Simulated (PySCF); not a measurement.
A survey of $^{19}$F NMR shifts

PySCF 2.14 calculation with PBE0/pcSseg-1 with gauge-including orbitals and geometry: GFN2-xTB; in vacuum, non-relativistic Hamiltonian, a single conformation, averaged over atoms made equivalent by symmetry, fast rotation or ring inversion.

Shieldings were converted by a linear fit to measured shifts: $^{19}$F: δ = 146.13 − 0.903σ +14.6 on sp3 carbon (rms 6.0 ppm, 223 shifts, 7.0 ppm with the 5 outliers that the fit left out vs CFCl3, solution or neat liquid). A few per cent of atoms miss by over 2 rms, more outside the fitted compound classes.

**Question.** Match the shifts -60.8, -69.9, -87.6, -134.7, -198.3 ppm to `CC#C[C@@]1(F)C[SiH2]SC1`, `O=C(O)[SiH2]C/C([SiH3])=C\F`, `C#C[C@@H]1CSC[C@H](F)[SiH2]1`, `Cc1csc(CC(F)(F)F)c1`, `FC(F)(F)[SiH2]S`.

**Answer.** -60.8: FC(F)(F)[SiH2]S (fluorine of a CF3 group); -69.9: Cc1csc(CC(F)(F)F)c1 (fluorine of a CF3 group); -87.6: O=C(O)[SiH2]C/C([SiH3])=C\F (vinylic fluorine); -134.7: CC#C[C@@]1(F)C[SiH2]SC1 (fluorine on an sp3 carbon); -198.3: C#C[C@@H]1CSC[C@H](F)[SiH2]1 (fluorine on an sp3 carbon).

Timing: 5 timed runs behind this (PBE0/pcSseg-1 NMR shielding; inputs of 9 to 18 atoms) took 21 to 86 s of wall time each (median 48 s), on one thread of various Arm Neoverse processors. The hosts were shared, so the times are rough.
